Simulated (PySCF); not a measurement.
Isomers of C2H12N2OSi3, one GFN2-xTB conformer each. Single-point energies are computed at PBE0/pcSseg-1 (PySCF, gas phase, no added dispersion term), electronic only.

```json
{"SMILES": "CC(=O)[Si@H](N)N([SiH3])[SiH3]", "GFN2-xTB relative energy (kcal/mol)": "59.4"}
{"SMILES": "C=C[Si@@H](N)N([SiH3])[SiH2]O", "GFN2-xTB relative energy (kcal/mol)": "38.4"}
{"SMILES": "NC(=O)[SiH2]N([SiH3])C[SiH3]", "GFN2-xTB relative energy (kcal/mol)": "78.1"}
{"SMILES": "N[Si@]1(O[SiH3])CC[SiH2]N1", "GFN2-xTB relative energy (kcal/mol)": "0.0"}
{"SMILES": "N[Si@@H]1CC[Si@H](N[SiH3])O1", "GFN2-xTB relative energy (kcal/mol)": "3.1"}
```

Conformers: `[CH3:1][C:2](=[O:3])[Si@H:4]([NH2:5])[N:6]([SiH3:7])[SiH3:8]` with C1–C2–Si4–N5 -51°, C2–Si4–N5–H 173° and -54°, C2–Si4–N6–Si7 167°; `[CH2:1]=[CH:2][Si@@H:3]([NH2:4])[N:5]([SiH3:6])[SiH2:7][OH:8]` with C1–C2–Si3–N4 8°, C2–Si3–N4–H -67° and 63°, C2–Si3–N5–Si6 18°, Si3–N5–Si7–O8 19°, N5–Si7–O8–H 9°; `[NH2:1][C:2](=[O:3])[SiH2:4][N:5]([SiH3:6])[CH2:7][SiH3:8]` with H–N1–C2–O3 0° and 180°, N1–C2–Si4–N5 178°, C2–Si4–N5–Si6 1°, Si4–N5–C7–Si8 -93°; `[NH2:1][Si@:2]1([O:3][SiH3:4])[CH2:5][CH2:6][SiH2:7][NH:8]1` with H–N1–Si2–O3 -34° and -172°, N1–Si2–O3–Si4 -72°, N1–Si2–C5–C6 -94°, Si2–C5–C6–Si7 -37°, C5–C6–Si7–N8 28°, C6–Si7–N8–Si2 -7°; `[NH2:1][Si@@H:2]1[CH2:3][CH2:4][Si@H:5]([NH:6][SiH3:7])[O:8]1` with H–N1–Si2–C3 -79° and 149°, C4–Si5–N6–Si7 71°, N1–Si2–C3–C4 -139°, Si2–C3–C4–Si5 28°, C3–C4–Si5–N6 96°, C4–Si5–O8–Si2 0°.

Question: What does PBE0/pcSseg-1 give for the same structures?

Answer: 
```
                        SMILES  PBE0/pcSseg-1 E (Eh)  PBE0/pcSseg-1 (kcal/mol)  GFN2-xTB (kcal/mol)  point group
    N[Si@]1(O[SiH3])CC[SiH2]N1           -1136.08318                       0.0                  0.0           C1
  N[Si@@H]1CC[Si@H](N[SiH3])O1           -1136.07305                       6.4                  3.1           C1
 C=C[Si@@H](N)N([SiH3])[SiH2]O           -1136.02315                      37.7                 38.4           C1
CC(=O)[Si@H](N)N([SiH3])[SiH3]           -1135.98016                      64.6                 59.4           C1
  NC(=O)[SiH2]N([SiH3])C[SiH3]           -1135.92776                      97.5                 78.1           C1
```

Both levels put the same isomer lowest; measured from each level's own lowest isomer, the values differ by up to 19.4 kcal/mol (NC(=O)[SiH2]N([SiH3])C[SiH3]: 78.1 against 97.5). As drawn, the lowest has an Si–O bond, which the highest lacks; the highest has a C=O bond and a C(=O)–N unit, which the lowest lacks.

Question: Which frontier levels, dipoles and rotational constants go with these structures?

Answer: 
| SMILES | HOMO (eV, PBE0/pcSseg-1) | LUMO (eV) | dipole (D) | A, B, C (MHz) |
| --- | --- | --- | --- | --- |
| N[Si@]1(O[SiH3])CC[SiH2]N1 | -6.92 | 0.36 | 0.92 | 2255, 681.8, 659.6 |
| N[Si@@H]1CC[Si@H](N[SiH3])O1 | -7.09 | 0.38 | 1.84 | 2542, 633.2, 588.3 |
| C=C[Si@@H](N)N([SiH3])[SiH2]O | -7.44 | -0.70 | 3.61 | 1557, 948.6, 627.7 |
| CC(=O)[Si@H](N)N([SiH3])[SiH3] | -6.97 | -1.36 | 3.01 | 1681, 940.1, 640.6 |
| NC(=O)[SiH2]N([SiH3])C[SiH3] | -6.51 | -0.31 | 4.23 | 2037, 705.7, 583.6 |

Time and hardware: 5 timed runs behind this (PBE0/pcSseg-1 NMR shielding; inputs of 20 atoms) needed 53 to 83 s of wall time each (median 68 s), on one thread of various Arm Neoverse processors. The hosts were shared with other jobs.
